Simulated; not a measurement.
The numbers below are computed, except where a source is named.
Es+, 98 electrons, occupied as [Rn] 5f(5/2: 6, 7/2: 5) 6d(3/2: 1, 5/2: 0) (not the ground configuration).

Code: a radial shooting solver on a logarithmic mesh with Libxc functionals. Model: Dirac Kohn-Sham, BLYP, spin-unpolarised, spherical densities, finite nucleus; Fermi nuclear charge, rms radius 5.85 fm (estimated from 0.836 A^(1/3) + 0.57 fm).

Energy parts (Ry):
part                        energy
total                  -67941.4986
kinetic                 86831.4343
electron-nucleus      -178713.7924
Hartree                 25043.5303
exchange-correlation    -1102.6708

Orbitals (lengths in bohr, moments of r in powers of bohr; r(90%) holds 90 % of the orbital's charge):
[
 {"orbital": "1s1/2", "occ.": "2", "eigenvalue (Ry)": "-10187.12", "r(90%)": "0.0228"},
 {"orbital": "2s1/2", "occ.": "2", "eigenvalue (Ry)": "-1958.002", "r(90%)": "0.0801"},
 {"orbital": "2p1/2", "occ.": "2", "eigenvalue (Ry)": "-1895.839", "r(90%)": "0.0688"},
 {"orbital": "2p3/2", "occ.": "4", "eigenvalue (Ry)": "-1487.903", "r(90%)": "0.0838"},
 {"orbital": "3s1/2", "occ.": "2", "eigenvalue (Ry)": "-505.7790", "r(90%)": "0.195"},
 {"orbital": "3p1/2", "occ.": "2", "eigenvalue (Ry)": "-476.7073", "r(90%)": "0.187"},
 {"orbital": "3p3/2", "occ.": "4", "eigenvalue (Ry)": "-380.9230", "r(90%)": "0.214"},
 {"orbital": "3d3/2", "occ.": "4", "eigenvalue (Ry)": "-334.9649", "r(90%)": "0.191"},
 {"orbital": "3d5/2", "occ.": "6", "eigenvalue (Ry)": "-316.4153", "r(90%)": "0.198"},
 {"orbital": "4s1/2", "occ.": "2", "eigenvalue (Ry)": "-134.3641", "r(90%)": "0.407"},
 {"orbital": "4p1/2", "occ.": "2", "eigenvalue (Ry)": "-120.8294", "r(90%)": "0.407"},
 {"orbital": "4p3/2", "occ.": "4", "eigenvalue (Ry)": "-94.94738", "r(90%)": "0.461"},
 {"orbital": "4d3/2", "occ.": "4", "eigenvalue (Ry)": "-73.50150", "r(90%)": "0.463"},
 {"orbital": "4d5/2", "occ.": "6", "eigenvalue (Ry)": "-68.88063", "r(90%)": "0.479"},
 {"orbital": "4f5/2", "occ.": "6", "eigenvalue (Ry)": "-40.61842", "r(90%)": "0.473"},
 {"orbital": "4f7/2", "occ.": "8", "eigenvalue (Ry)": "-39.34336", "r(90%)": "0.480"},
 {"orbital": "5s1/2", "occ.": "2", "eigenvalue (Ry)": "-30.97326", "r(90%)": "0.816"},
 {"orbital": "5p1/2", "occ.": "2", "eigenvalue (Ry)": "-25.40505", "r(90%)": "0.847"},
 {"orbital": "5p3/2", "occ.": "4", "eigenvalue (Ry)": "-18.75733", "r(90%)": "0.963"},
 {"orbital": "5d3/2", "occ.": "4", "eigenvalue (Ry)": "-10.59055", "r(90%)": "1.08"},
 {"orbital": "5d5/2", "occ.": "6", "eigenvalue (Ry)": "-9.60509", "r(90%)": "1.12"},
 {"orbital": "5f5/2", "occ.": "6", "eigenvalue (Ry)": "-0.78684", "r(90%)": "1.86"},
 {"orbital": "5f7/2", "occ.": "5", "eigenvalue (Ry)": "-0.65654", "r(90%)": "1.96"},
 {"orbital": "6s1/2", "occ.": "2", "eigenvalue (Ry)": "-4.62524", "r(90%)": "1.83"},
 {"orbital": "6p1/2", "occ.": "2", "eigenvalue (Ry)": "-2.98503", "r(90%)": "2.08"},
 {"orbital": "6p3/2", "occ.": "4", "eigenvalue (Ry)": "-1.98198", "r(90%)": "2.52"},
 {"orbital": "6d3/2", "occ.": "1", "eigenvalue (Ry)": "-0.44697", "r(90%)": "4.89"},
 {"orbital": "6d5/2", "occ.": "0", "eigenvalue (Ry)": "-0.40799", "r(90%)": "5.27"}
]

The highest occupied level is 6d3/2 at -6.081 eV. The electron density at the nucleus is 1.121e+07 e/bohr^3.

The calculation behind this needed 0.22 s of wall time on one thread (processor not recorded).
